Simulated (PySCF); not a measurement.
Predicted microwave data (wB97X-D/def2-SVPD in PySCF (dipole) on a GFN2-xTB geometry, gas phase) for one isomer of C4H7FO2S:

* Rotational constants: A = 3682, B = 980.5, C = 861.9 MHz
* Dipole components: |μa| = 2.06 D, |μb| = 3.31 D, |μc| = 1.96 D
* Inertial defect: -66.32 u·Å²
* κ: -0.92

Problem. Which structure is it? (One computed conformer of each.)
A. `[CH2:1]=[C:2]([O:3][CH2:4][F:5])[S@:6]([CH3:7])=[O:8]` with C1–C2–O3–C4 -3°, C2–O3–C4–F5 70°, C1–C2–S6–C7 113°
B. `[O:1]=[S:2]1(=[O:3])[CH2:4][CH2:5][CH2:6][C@@H:7]1[F:8]` with O1–S2–C4–C5 -108°, S2–C4–C5–C6 -36°, C4–C5–C6–C7 54°, C5–C6–C7–F8 73°

Solution. A. It is C=C(OCF)[S@](C)=O, a near-prolate asymmetric top, point group C1. The candidates at the same level (rigid rotor, commonest isotopes):

```tsv
SMILES	A (MHz)	B (MHz)	C (MHz)	μa (D)	μb (D)	μc (D)	Δ (u·Å²)	point group	rotor
O=S1(=O)CCC[C@@H]1F	2437	1831	1477	4.42	3.17	0.55	-141.08	C1	asymmetric top
C=C(OCF)[S@](C)=O	3682	980.5	861.9	2.06	3.31	1.96	-66.32	C1	near-prolate asymmetric top
```

`O=S1(=O)CCC[C@@H]1F` has B 87 % too high. No structure here is proved a minimum.

Of two timed runs behind this (TDDFT wB97X-D/def2-SVPD; inputs of 15 atoms), the shorter took 81 s of wall time and the longer 93 s, on one thread of Arm Neoverse N1 (where recorded). Some hosts were shared with other jobs.
